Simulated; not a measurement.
Reaction (formal hydrolysis of a B–S bond): `COB(S)S` + H₂O → `COB(O)S` + H₂S

Gas-phase electronic energies from the program, PBE0-D4/def2-TZVP geometries. CBS: MP2 limit from def2 TZ/QZ plus the TZ coupled-cluster correction, frozen cores. This one scheme is used for every species. DFT in def2-TZVPP. One conformer a species, not always the lowest.

| species | ωB97M-V energy (Eh) |
| --- | --- |
| `COB(S)S` | -937.65321 |
| H₂O | -76.43342 |
| `COB(O)S` | -614.73704 |
| H₂S | -399.37365 |

Question: Work out ΔE.

Answer: ΔE = (-614.73704) + (-399.37365) − (-937.65321) − (-76.43342) = -0.02406 Eh = -63.2 kJ/mol. CCSD(T)/CBS gives -55.2 kJ/mol.

Largest T1 diagnostic among the species: 0.013.

The D4 term adds +6.3 kJ/mol with B3LYP and +3.4 kJ/mol with PBE0; it sums over pairs of atoms, weighted by their polarisabilities, and B3LYP, whose exchange is more repulsive, gets the larger term. From PBE to PBE0 (25 % exact exchange), in def2-TZVPP and without D4, ΔE moves by −3.3 kJ/mol. In def2-TZVPP, CCSD(T) changes the Hartree–Fock value by +20.5 kJ/mol (the triples alone add +4.2 kJ/mol) and MP2 changes it by +27.1 kJ/mol.

B3LYP here is the variant with VWN-RPA as its local correlation; programs differ in this.

Wall times of runs on species here (3 to 10 atoms): B97M-V/def2-TZVPP single point (3 runs), 0.55 to 4.5 s each on 2 to 4 threads; PBE0-D4/def2-TZVP relaxation (4 runs), 0.6 to 52 s each on 2 to 4 threads, plus one NVIDIA H100 GPU for one of the runs. They ran on AMD EPYC 7R13 or Intel Xeon Platinum 8488C (where recorded). Some hosts and some GPUs were shared, and the program was a development build.
